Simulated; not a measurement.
All-electron atom: the radon ion Rn31+ in [Kr] 4d10 4f9 (the NIST ground configuration).

Calculated with a radial shooting solver on a logarithmic mesh with Libxc functionals: Dirac Kohn-Sham, PBE, spin-unpolarised, spherical densities, finite nucleus; open shells fill j = l - 1/2 first; Fermi nuclear charge, rms radius 5.6915 fm.

Energy parts (hartree):
part                       energy
total                 -23136.2357
kinetic                27479.4293
electron-nucleus      -56853.6907
Hartree                 6621.6785
exchange-correlation    -383.6527

Orbitals (lengths in bohr, moments of r in powers of bohr; <r^-3> diverges for s and p1/2):
orbital  occ.  eigenvalue (hartree)  <1/r>  <r^-3>      <r>       <r^4>
1s1/2       2             -3652.646  109.2       -  0.01505   2.787e-07
2s1/2       2             -695.4231  27.24       -  0.06252  0.00003905
2p1/2       2             -670.9368  27.21       -  0.05101  0.00002272
2p3/2       4             -569.8059  21.09   27720  0.06044  0.00003886
3s1/2       2             -198.5100  9.993       -   0.1622    0.001385
3p1/2       2             -187.3521  9.906       -   0.1529    0.001186
3p3/2       4             -164.3622  8.300    6719   0.1698    0.001750
3d3/2       4             -146.1734  8.198    1186   0.1470    0.001126
3d5/2       6             -141.3521  7.853   946.9   0.1520    0.001262
4s1/2       2             -73.53305  4.386       -   0.3476     0.02634
4p1/2       2             -68.57454  4.290       -   0.3458     0.02673
4p3/2       4             -62.35446  3.748    1850   0.3766     0.03707
4d3/2       4             -54.31078  3.591   309.4   0.3713     0.03763
4d5/2       6             -53.09578  3.475   242.7   0.3802     0.04110
4f5/2       6             -42.76316  3.247   60.65   0.3611     0.03750
4f7/2       3             -42.43782  3.205   57.53   0.3651     0.03894

The highest occupied level is 4f7/2 at -1154.8 eV. Summed over all electrons, <r^2> = 4.722 bohr^2, which gives a Langevin (diamagnetic) susceptibility term of -3.74 x 10^-6 cm^3/mol. The electron density at the nucleus is 3.754e+06 e/bohr^3.

Timing: the calculation behind this took 0.11 s of wall time on one thread (processor not recorded).
